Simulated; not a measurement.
System: SbCl (charge 0, triplet). 
Coordinates optimised at B3LYP-D3(BJ)/def2-TZVP:
SMILES: [Sb][Cl]
```xyz
2

Sb     0.0000     0.0000    -0.5910
Cl     0.0000     0.0000     1.7731
```
Charge 0, spin multiplicity 3.

Computed values are from the program. Conventions: valence correlation only, UHF/UKS for unpaired electrons, spin-orbit terms neglected. Frozen are the shells of the preceding noble gas and the d and f shells that filled before the atom's block. In def2 rows, elements after Kr have scalar-relativistic effective core potentials. Basis-set limits of correlation are two-point, X^-3; Hartree-Fock from the larger set.

```json
{
 "atomisation energy De": "300.8 kJ/mol at CCSD(T)/CBS(def2-TZVPPD,def2-QZVPPD)",
 "vertical ionisation energy (to the doublet)": "8.74 eV at CCSD(T)/CBS(def2-TZVPPD,def2-QZVPPD)",
 "vertical electron affinity (to the doublet; negative means unbound)": "1.31 eV at CCSD(T)/CBS(def2-TZVPPD,def2-QZVPPD)",
 "total_energy": "-699.1838 Eh at CCSD(T)/CBS(def2-TZVPPD,def2-QZVPPD)",
 "dipole_moment": "2.33 D at CCSD(T)/def2-SVPD",
 "zero_point_energy": "2.1 kJ/mol at B3LYP-D3(BJ)/def2-TZVP, harmonic",
 "highest_harmonic_wavenumber": "357 cm⁻¹ at B3LYP-D3(BJ)/def2-TZVP",
 "T1 diagnostic": "0.016 at CCSD/def2-QZVPPD"
}
```
